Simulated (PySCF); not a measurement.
Compound: C4H5Ga.
Structure used (PBE0-D3(BJ)/def2-SVP), in Å, numbered top down from 1:
```
atom  x, y, z in Å
C1    -2.2883    0.9080    0.1204
C2    -1.5919   -0.2356    0.2139
C3    -0.1737   -0.3023    0.2692
C4     1.0496   -0.3850    0.3177
Ga5    2.9547   -0.4998    0.4010
H6    -1.7860    1.8778    0.0796
H7    -3.3802    0.8971    0.0847
H8    -2.1268   -1.1925    0.2536
H9     3.6051   -1.8984    0.6596
H10    3.7880    0.8095    0.2080
```

Method used: PBE0-D3(BJ)/def2-SVP geometry optimisation, gas phase (PySCF).

Question: Which atoms are bound to Ga5, and at what distances?

Answer: 3 atoms: H9 1.564 Å, H10 1.564 Å, C4 1.910 Å. The nearest atom not counted as bound is C3, at 3.14 Å.

Question: List the angles at Ga5.

Answer: 
| angle | degrees | distance of the outer atoms (Å) |
| --- | --- | --- |
| H9–Ga5–H10 | 123.2 | 2.75 |
| C4–Ga5–H10 | 118.4 | 2.99 |
| C4–Ga5–H9 | 118.4 | 2.99 |

Question: What is the shape at Ga5?

Answer: Planar: angles 123.2°, 118.4° and 118.4°, sum 360.0°, 0.00 Å off the plane of its three neighbours.

Question: What are the other bond lengths?

Answer: C1=C2 1.342 Å; C2–C3 1.421 Å; C3≡C4 1.227 Å; C1–H6 1.093 Å; C1–H7 1.093 Å; C2–H8 1.097 Å.

Question: Give some angles away from the centre.

Answer: C1–C2–C3 124.1°, C2–C3–C4 178.8°, C3–C4–Ga5 179.5°.

Point group: near Cs, missed by 0.20 Å at most; the miss may be what the optimiser left on a soft mode. Charge 0, singlet. Not checked by PBE0-D3(BJ)/def2-SVP frequencies.

Hardware: Arm Neoverse V1, one thread, shared host with 32 logical CPUs at a one-minute load of 26. Cost: 47 s of wall time, 0.44 GiB resident at most. These figures are those of the optimisation.
